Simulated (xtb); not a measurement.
C₂H₂F₃O₂, charge +1, singlet, geometry from GFN2-xTB; GFN2-xTB with ALPB(water) (xtb).

Starting point, a job that works:

Input for xtb:
```
$ xtb mol.xyz --gfn 2 --chrg 1 --uhf 0 --alpb water --json

# file mol.xyz
9

O      1.14390829    -0.50802838     1.52591690
C      0.76135096    -0.21517267     0.48081884
O      1.77957711     0.01054888    -0.62397227
C     -0.66318449     0.09830059    -0.09799297
F     -0.92633412     1.37710508     0.07663488
F     -0.64995166    -0.16214470    -1.41006000
F     -1.55601045    -0.65024898     0.49505731
H      2.70300355    -0.26866095    -0.40063945
H      1.51078029    -0.13267302    -1.56656232
```

It converges to -27.20375 Eh.

Edit:
```diff
 # file mol.xyz
-9
+8
-H      2.70300355    -0.26866095    -0.40063945
```

**Question.** Predict the outcome of the edited job.

**Answer.** The line of atom 8 (H) was lost, which leaves an odd-electron cation, C₂HF₃O₂⁺, in spite of `--uhf 0`. The run ends without an error, but with the wrong result: -26.56291 Eh against -27.20375 Eh for the correct input (402.1 kcal/mol). Signs: gap 4.39 eV in place of 4.63 eV; gradient norm 0.172 Eh/bohr in place of 0.064 Eh/bohr.

Edit:
```diff
-$ xtb mol.xyz --gfn 2 --chrg 1 --uhf 0 --alpb water --json
+$ xtb mol.xyz --gfn 2 --chrg 1 --uhf 0 --alpb water --solvent --json
```

**Question.** Predict the outcome of the edited job.

**Answer.** An option is misspelt. The program ignores the option; the run is otherwise unchanged.

Edit:
```diff
-$ xtb mol.xyz --gfn 2 --chrg 1 --uhf 0 --alpb water --json
+$ xtb mol.xyz --gfn 2 --chrg 1 --uhf 0 --alpb water --iterations 3 --json
```

**Question.** Predict the outcome of the edited job.

**Answer.** --iterations 3 is too few SCF cycles. The run doesn't converge: `-1- scf: Self consistent charge iterator did not converge`.

Edit:
```diff
-$ xtb mol.xyz --gfn 2 --chrg 1 --uhf 0 --alpb water --json
+$ xtb mol.xyz --gfn 2 --chrg 1 --uhf 0 --json
 # file mol.xyz
-9
+8
```

**Question.** What happens when this is run?

**Answer.** Two things change. The first line of the XYZ file counts one atom too few, so the last H is not read and an odd-electron cation is computed. `--alpb water` is also gone, so this is a gas-phase run, while the correct input has a solvation term of -0.145 Eh. The differences that follow come from both changes together. The run ends without an error, but with the wrong result: -26.46247 Eh against -27.20375 Eh for the correct input (465.2 kcal/mol). Signs: gap 4.42 eV in place of 4.63 eV; gradient norm 0.167 Eh/bohr in place of 0.064 Eh/bohr.
